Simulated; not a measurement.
N V, configuration 2s1 3s2 (not the ground configuration). Calculated with a radial shooting solver on a logarithmic mesh with Libxc functionals: non-relativistic Kohn-Sham, BLYP, spin-unpolarised, spherical densities, point nucleus; without spin polarisation the odd electron is poorly described.

Unscreened Slater integrals over Kohn-Sham orbitals (cm^-1).

\begin{tabular}{lr}
integral & value \\ \hline
F0(3s,3s) & 92622 \\
F0(3s,2s) & 118230 \\
G0(3s,2s) & 9634.0 \\
F0(2s,2s) & 227420 \\
\end{tabular}

The run behind this took 0.05 s (wall time) on one thread (processor not recorded).
